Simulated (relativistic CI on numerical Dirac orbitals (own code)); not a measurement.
# What each ingredient does to the levels of Fm⁹⁷⁺

Base calculation: Dirac-Coulomb-Breit CI, separate exchange-only KLI orbitals for each configuration, model QED, unscaled Slater integrals.

Configurations in the expansion (outside the closed core 1s2): 2s, 2p, 3s, 3p, 3d, 4s, 4p, 4d, 4f, 5s, 5p, 5d, 5f, 5g, 6s, 6p, 6d. Levels of other configurations are missing.

Variants: (1) Breit term removed; (2) configuration mixing switched off. Shifts of the energy above 2s 2S_1/2, in eV, for the lowest level and the first level of each name with at least 55 % of one term (blank where a level changes its place among those of its configuration and J or its character, or is not in the variant):

| Level | Base | Δ(1) | Δ(2) |
| --- | --- | --- | --- |
| 2s 2S_1/2 | 0.0 | 0.0 | 0.0 |
| 2p 2P°_1/2 | 322.7 | -51.2 | +0.3 |
| 2p 2P°_3/2 | 6674.5 | +15.2 | -0.2 |
| 3s 2S_1/2 | 23306.6 | +34.1 | -0.4 |
| 3p 2P°_1/2 | 23387.0 | +22.2 | -0.4 |
| 3p 2P°_3/2 | 25287.6 | +37.4 | -0.3 |
| 3d 2D_3/2 | 25296.5 | +46.1 | -0.3 |
| 3d 2D_5/2 | 25750.1 | +46.6 | -0.3 |
| 4s 2S_1/2 | 31138.3 | +41.7 | -0.3 |
| 4p 2P°_1/2 | 31169.5 | +37.2 | -0.5 |
| 4p 2P°_3/2 | 31959.5 | +42.9 | -0.3 |
| 4d 2D_3/2 | 31963.5 | +46.4 | -0.3 |
| 4f 2F°_5/2 | 32156.7 | +46.8 | -0.3 |
| 4d 2D_5/2 | 32157.0 | +46.7 | -0.3 |
| 4f 2F°_7/2 | 32247.6 | +46.8 | -0.3 |
| 5s 2S_1/2 | 34637.9 | +44.3 | -0.3 |
| 5p 2P°_1/2 | 34653.1 | +42.1 | -0.4 |
| 5p 2P°_3/2 | 35051.5 | +44.8 | -0.3 |
| 5d 2D_3/2 | 35053.7 | +46.6 | -0.3 |
| 5f 2F°_5/2 | 35152.7 | +46.8 | -0.3 |
| 5d 2D_5/2 | 35152.8 | +46.7 | -0.3 |
| 5g 2G_7/2 | 35199.4 | +46.8 | -0.3 |

At this charge energies of transitions that change n are usually good to better than 1 %, and those within a shell (Δn = 0) to a few per cent.

Ionisation energy from the two ground configurations alone: base 40480.3 eV; Breit term removed 40527.3 eV. The NIST ASD value (theoretical) is 40482.2 eV.

Time and hardware: 3 timed runs behind this took 0.25 to 1.2 s of wall time each, on one thread (processor not recorded).
